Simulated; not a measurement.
Values are calculated unless marked as measured or tabulated.
Ionisation ladder of thallium, from Tl44+ to Tl65+. Each ion is in the ground configuration listed by NIST, and IE = E(next ion) - E(this ion). Level of theory: Dirac Kohn-Sham, BLYP, spin-unpolarised, spherical densities, finite nucleus; open shells fill j = l - 1/2 first; Fermi nuclear charge, rms radius 5.4759 fm (a radial shooting solver on a logarithmic mesh with Libxc functionals).

species      configuration  E (hartree)  IE, Delta-SCF (eV)  -e(HOMO) (eV)   HOMO  IE, NIST (eV)       kind  error (eV)
Tl44+             [Kr] 4d1  -18995.8724              2206.0         2174.0  4d3/2           2202     theory        +4.0
Tl45+                 [Kr]  -18914.8025              2451.5         2420.4  4p3/2           2447     theory        +4.5
Tl46+    [Ar] 3d10 4s2 4p5  -18824.7130              2513.8         2482.6  4p3/2           2508     theory        +5.8
Tl47+    [Ar] 3d10 4s2 4p4  -18732.3327              2576.4         2545.1  4p3/2           2574     theory        +2.4
Tl48+    [Ar] 3d10 4s2 4p3  -18637.6523              2639.2         2607.8  4p3/2           2635     theory        +4.2
Tl49+    [Ar] 3d10 4s2 4p2  -18540.6645              2865.7         2832.2  4p1/2           2854     theory       +11.7
Tl50+    [Ar] 3d10 4s2 4p1  -18435.3512              2932.8         2899.3  4p1/2           2925     theory        +7.8
Tl51+        [Ar] 3d10 4s2  -18327.5716              3111.9         3079.1  4s1/2           3094     theory       +17.9
Tl52+        [Ar] 3d10 4s1  -18213.2113              3177.7         3144.7  4s1/2           3165  semi-emp.       +13.0
Tl53+            [Ar] 3d10  -18096.4339              5234.8         5162.7  3d5/2           5234     theory        +0.8
Tl54+             [Ar] 3d9  -17904.0600              5379.8         5307.0  3d5/2           5371     theory        +8.8
Tl55+             [Ar] 3d8  -17706.3564              5526.3         5452.8  3d5/2           5518     theory        +8.3
Tl56+             [Ar] 3d7  -17503.2700              5674.2         5600.0  3d5/2           5674     theory        +0.2
Tl57+             [Ar] 3d6  -17294.7482              5823.5         5748.6  3d5/2           5824     theory        -0.5
Tl58+             [Ar] 3d5  -17080.7395              5974.2         5898.6  3d5/2           5969     theory        +5.2
Tl59+             [Ar] 3d4  -16861.1928              6245.0         6166.8  3d3/2           6241     theory        +4.0
Tl60+             [Ar] 3d3  -16631.6919              6402.5         6323.5  3d3/2           6392     theory       +10.5
Tl61+             [Ar] 3d2  -16396.4053              6561.3         6481.7  3d3/2           6560     theory        +1.3
Tl62+             [Ar] 3d1  -16155.2830              6721.4         6641.1  3d3/2           6714     theory        +7.4
Tl63+                 [Ar]  -15908.2770              7159.3         7090.4  3p3/2           7146     theory       +13.3
Tl64+         [Ne] 3s2 3p5  -15645.1783              7297.3         7228.2  3p3/2           7281     theory       +16.3
Tl65+         [Ne] 3s2 3p4  -15377.0058              7435.8         7366.5  3p3/2           7430     theory        +5.8

Reference values: NIST Atomic Spectra Database (exp. = measured, semi-emp. = semi-empirical, theory = theoretical value adopted there). Errors are taken from the NIST values before rounding. The ionisation energy per charge of the ion left behind rises most, in proportion, at Tl53+ ([Ar] 3d10), from 59.956 to 96.940 eV. Spin polarisation and multiplet splitting are left out, so open shells lie too high by an amount that depends on their filling.

Beside tabulated values, note that spin-unpolarised runs miss the spin-polarisation part of the exchange energy of open shells.

Timing: 23 timed runs behind this took 0.06 to 0.11 s of wall time each (median 0.08 s), on one thread (processor not recorded).
